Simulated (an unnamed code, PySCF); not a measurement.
The unnamed-code input:
Unnamed-code input:
```yaml
crystal:
  periodic: [false, false, false]
  atoms:
    - {symbol: C, position_ang: [-0.58595132, 0.05091825, -0.00330307]}
    - {symbol: F, position_ang: [0.63592722, -0.05526108, 0.00358479]}
    - {symbol: H, position_ang: [-1.18862385, -0.87973611, -0.00226358]}
    - {symbol: H, position_ang: [-1.01901322, 1.07157633, -0.01018111]}
basis:
  gaussian:
    orbitals: aug-cc-pVDZ
total_charge: 1
magnetization: {spin_polarized: false}
correlation: {method: mp2, electrons: outside_noble_gas}
accuracy: high
```

Convert this to an input for PySCF.

This is not unique; one that fits is 
```python
from pyscf import gto, scf, mp

mol = gto.M(
    atom='''
C    -0.58595132    0.05091825   -0.00330307
F     0.63592722   -0.05526108    0.00358479
H    -1.18862385   -0.87973611   -0.00226358
H    -1.01901322    1.07157633   -0.01018111
''',
    basis='aug-cc-pvdz',
    charge=1,
    verbose=4,
)

mf = scf.RHF(mol)
mf.kernel()

pt = mp.MP2(mf, frozen=2)
pt.kernel()
print('E(MP2) = %.10f' % pt.e_tot)
```

Both were run: the unnamed code gave -138.425687 Eh and PySCF -138.425687 Eh, 0.000 mEh apart.
